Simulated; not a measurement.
The numbers below are computed, except where a source is named.
Ac2+, 87 electrons, occupied as [Rn] 7s1.

Level of theory: non-relativistic Kohn-Sham, exchange-only B88, spin-polarised, spherical densities, point nucleus; open shells are filled with parallel spins first (spin-orbit coupling, left out, can overturn this in heavy ions); relativity is left out, which matters for an element this heavy (a radial shooting solver on a logarithmic mesh with Libxc functionals).

Energy parts (eV):
total: -645499.16
kinetic: 645499.16
electron-nucleus: -1530666.33
Hartree: 250773.62
exchange: -11105.61

Orbitals (lengths in bohr, moments of r in powers of bohr; r(max) is where P^2 peaks; r(90%) holds 90 % of the orbital's charge):
orbital,occ.,eigenvalue (eV),r(90%),<r^2>,r(max)
1s up,1,-93770.02,0.0302,0.0003858,0.01128
1s down,1,-93770.02,0.0302,0.0003858,0.01128
2s up,1,-16147.88,0.109,0.005941,0.06111
2s down,1,-16147.88,0.109,0.005941,0.06111
2p up,3,-15603.79,0.0969,0.004366,0.04731
2p down,3,-15603.79,0.0969,0.004366,0.04731
3s up,1,-4023.389,0.259,0.03601,0.1656
3s down,1,-4023.384,0.259,0.03601,0.1656
3p up,3,-3759.345,0.251,0.03291,0.1552
3p down,3,-3759.340,0.251,0.03291,0.1552
3d up,5,-3265.954,0.226,0.02499,0.1212
3d down,5,-3265.951,0.226,0.02499,0.1212
4s up,1,-997.6863,0.544,0.1643,0.3629
4s down,1,-997.6786,0.544,0.1643,0.3629
4p up,3,-877.5739,0.551,0.1657,0.3600
4p down,3,-877.5661,0.551,0.1657,0.3600
4d up,5,-654.1692,0.562,0.1664,0.3482
4d down,5,-654.1612,0.562,0.1664,0.3482
4f up,7,-346.4161,0.577,0.1622,0.2984
4f down,7,-346.4081,0.577,0.1622,0.2984
5s up,1,-222.6950,1.13,0.7186,0.7574
5s down,1,-222.6757,1.13,0.7185,0.7575
5p up,3,-177.7480,1.20,0.7933,0.7842
5p down,3,-177.7261,1.20,0.7932,0.7843
5d up,5,-100.2941,1.39,1.027,0.8545
5d down,5,-100.2628,1.39,1.027,0.8545
6s up,1,-44.9807,2.53,3.563,1.640
6s down,1,-44.8827,2.52,3.542,1.641
6p up,3,-32.5566,2.88,4.515,1.803
6p down,3,-32.3935,2.85,4.442,1.801
7s up,1,-13.2660,5.75,18.58,3.811
7s down,0,-11.9189,5.77,18.44,3.734

The highest occupied level is 7s up at -13.266 eV. The density falls to 0.001 e/bohr^3 at r = 4.74 bohr.

Timing: the run behind this took 0.44 s on one thread (processor not recorded).
